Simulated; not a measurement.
Reactions of `B[Se][SiH2]F`.

Isolated molecules relaxed with PBE0-D4/def2-TZVP; ΔE leaves out vibrations. CBS: MP2 limit from def2 TZ/QZ plus the TZ coupled-cluster correction, frozen cores. This one scheme is used for every species, atoms too. DFT in def2-TZVPP. No spin–orbit coupling; open shells (•) take unrestricted orbitals. Spin–orbit coupling would lower the free atoms: a little for B, F, Si; clearly for Se. Bonds to Se are less sure, by a few kJ/mol each and by 10 to 20 or more in all where they break to atoms, as the def2 sets lack core-valence functions. Scalar relativity is left out up to krypton. One conformer a species, not always the lowest.

```
                                                  reaction  MP2/CBS(def2) (kJ/mol)  HF/CBS(def2) (kJ/mol)  r2SCAN-D4 (kJ/mol)  ωB97M-V (kJ/mol)
               `B[Se][SiH2]F` → B• + F• + 4 H• + Se• + Si•                    2722                   2033                2683              2665
              `B[Se][SiH2]F` + HCl → `B[Se][SiH2]Cl` + H–F                      29                     53                  38                38
`B[Se][SiH2]F` + `N=C(O)Cl` → `BOC(=N)Cl` + `F[SiH2][SeH]`                      -9                    -31                 -10               -19
             `B[Se][SiH2]F` + `CF` → `B[Se]CF` + `F[SiH3]`                     107                    105                 100               100
```

Q: Give the CCSD(T)/CBS values in the same order. (Estimate.)

A: Computed: 2676, 35, -14, 103 kJ/mol.

Largest T1 diagnostic: 0.014, for `BOC(=N)Cl`.

Wall-clock times of runs on species here (2 to 8 atoms): PBE0-D4/def2-TZVPP single point (10 runs), 0.15 to 6 s each on 2 to 4 threads; B97M-V/def2-TZVPP single point (8 runs), 0.45 to 19 s each on 2 threads; PBE0-D4/def2-TZVP relaxation (10 runs), 0.65 to 87 s each on 2 to 4 threads; PBE0-D4/def2-TZVP vibrational analysis (8 runs), 1.2 s to 3.9 min each on 2 threads. They ran on various Arm Neoverse and Intel Xeon processors (where recorded). Some hosts were shared, and the program was a development build.
